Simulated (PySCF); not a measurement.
Work out the structure from these simulated measurements.

Elements present: C, H, N and Si. Monoisotopic mass: 88.0457 u.

| Item | Value |
| --- | --- |
| Dipole | 0.62 D [B3LYP/def2-SVPD] |
| Triplet | lowest triplet excitation (Tamm–Dancoff): 5.30 eV [TDA B3LYP/def2-SVPD] |
| Polarisability | 63.5 au [B3LYP/def2-SVPD] |
| 13C NMR | chemical shifts (computed TMS as zero) by class: 47.7 (2 C) ppm [GIAO PBE0/pcSseg-1] |
| UV, first state | lowest singlet excitation: 5.52 eV (225 nm, f = 0.010) [TDDFT B3LYP/def2-SVPD] |
| NMR, other nuclei | isotropic shieldings of nuclei other than C and H, by class: 247 (2 N), 376 (1 Si) ppm [GIAO PBE0/pcSseg-1] |
| 1H NMR | chemical shifts (computed TMS as zero) by class: 5.28 (2 H), 3.38 (4 H), -0.06 (2 H) ppm [GIAO PBE0/pcSseg-1] |
| Rotational structure | rotational constants A, B, C: 6.476, 4.543, 2.916 GHz [GFN2-xTB] |
| XPS | Si2p3/2 106.7, C1s 291.4 (×2), N1s 404.1 (×2), Si1s 1846.5 eV [ΔSCF SCAN, pcX-2 on the ionised atom, pcseg-1 elsewhere, spin-free X2C, 2p3/2 from a spin–orbit splitting computed afterwards within the 2p shell] |

Electronic properties: PySCF, gas phase, density fitting. Levels stand in brackets. The structure is a single GFN2-xTB conformer in the gas phase; no vibrational or solvent corrections. Each NMR value is the plain mean over a class of atoms that symmetry, rotation or inversion makes alike.

Problem. Which formula fits the mass and the elements?

Solution. C2H8N2Si (calculated 88.0457). No other formula that holds each of these elements comes within 0.0003 u with a fitting electron parity and a possible valence count.

Problem. Propose a structure and show how it fits.

Solution. Numbering: `[CH2:1]1[CH2:2][NH:3][SiH2:4][NH:5]1`. Its formula, C2H8N2Si, gives 1 degree of unsaturation: 1 ring and 0 π bonds in the structure found. 2 carbons fall into 1 class: ring sp3 carbon bound to nitrogen [C1/C2] (47.7 ppm, 2 C). Hydrogen classes from least to most shielded: 2 H on an SiH2 silicon, Si4 (5.28 ppm), 4 H on 2 like atoms (sp3 carbon bound to nitrogen), C1/C2 (3.38 ppm), 2 H on 2 silicon-bound nitrogens, N3/N5 (-0.06 ppm). The other shieldings belong to: 247 ppm, silicon-bound nitrogen [N3/N5]; 376 ppm, SiH2 silicon [Si4]. The core levels belong to: Si2p3/2 106.7 eV, SiH2 silicon [Si4]; C1s 291.4 eV, sp3 carbon bound to nitrogen [C1/C2]; N1s 404.1 eV, silicon-bound nitrogen [N3/N5]; Si1s 1846.5 eV, SiH2 silicon [Si4]. The optimised geometry has point group C2 and is an asymmetric top. Structure: `C1CN[SiH2]N1`. Computed isomers that give other values at the same levels: `C/C=N/[SiH2]N` (13C chemical shifts (computed TMS as zero) by class: 173.0 (1 C), 33.4 (1 C) ppm); `C/C=N/N[SiH3]` (13C chemical shifts (computed TMS as zero) by class: 132.9 (1 C), 22.9 (1 C) ppm). The assignments are read from this structure; whether some other isomer fits the data as well wasn't checked.

Run times: 5 timed runs behind this (inputs of 13 atoms) took 11 to 28 s of wall time each (median 18 s), on one thread of Arm Neoverse N1 (where recorded). Of these: TDDFT B3LYP/def2-SVPD, 14 s; PBE0/pcSseg-1 NMR shielding (3 runs), 11 to 19 s each. The times give a sense of scale, and aren't a controlled comparison. Some hosts were shared, so the times are rough.
